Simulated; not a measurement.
A structure relaxed at PBE-D4/def2-SVP, charge 0, quartet:

```xyz
41

V     0.074   -0.071   -0.019
N     2.244   -0.321    0.291
C     2.561   -1.747    0.095
C     1.788   -2.276   -1.116
N     0.344   -2.077   -0.898
H     2.753    0.283   -0.370
H     2.475   -0.008    1.242
H     3.649   -1.948   -0.034
H     2.226   -2.283    1.007
H     2.066   -1.688   -2.015
H     2.067   -3.337   -1.308
H    -0.052   -2.783   -0.261
H    -0.182   -2.120   -1.780
O     0.178    1.739    0.785
C     0.543    2.817    0.177
C     0.563    4.065    1.033
C     0.910    2.900   -1.190
C     0.882    1.834   -2.122
C     1.246    2.086   -3.569
O     0.537    0.620   -1.836
H     0.996    4.940    0.511
H    -0.472    4.317    1.350
H     1.135    3.872    1.966
H     1.209    3.888   -1.569
H     1.648    3.103   -3.739
H     0.347    1.951   -4.211
H     1.991    1.337   -3.913
O    -0.129   -1.001    1.739
C    -1.218   -1.522    2.201
C    -1.092   -2.223    3.536
C    -2.478   -1.448    1.558
C    -2.750   -0.779    0.338
C    -4.167   -0.733   -0.191
O    -1.871   -0.178   -0.391
H    -2.017   -2.754    3.832
H    -0.249   -2.947    3.510
H    -0.843   -1.481    4.328
H    -3.329   -1.923    2.068
H    -4.868   -1.353    0.400
H    -4.184   -1.066   -1.250
H    -4.532    0.316   -0.189
```

**Question.** Give its formula, name or SMILES and point group.

**Answer.** V(en)(acac)2 (C12H22N2O4V). Point group C2 (tolerance 0.1 Å).

**Question.** Summarise the bond lengths by kind (pairs closer than 1.2 times the sum of covalent radii, bridged metal pairs left out).

**Answer.** 9 × C–C 1.42 to 1.53 Å; 4 × C–O 1.29 Å; 4 × O–V 1.98 to 2.00 Å; 2 × C–N 1.47 Å; 2 × N–V 2.21 Å; 18 × C–H 1.10 to 1.11 Å; 4 × H–N 1.03 Å. The metal has 6 neighbours: N 2.21 Å, N 2.21 Å, O 1.98 Å, O 2.00 Å, O 2.00 Å, O 1.98 Å.

Cost: the PBE-D4/def2-SVP relaxation behind this (41 atoms in its input) took 1.8 min of wall time on one NVIDIA H100 GPU, with 2 threads of AMD EPYC 7R13. Launch command: `dft run in.yaml --threads 2 --pin off --events-out ev --progress --plain --max-ram 32768MiB --backend cuda --devices 0, --max-vram 18GiB`. The host and GPU were shared with other jobs. The program was a development build.
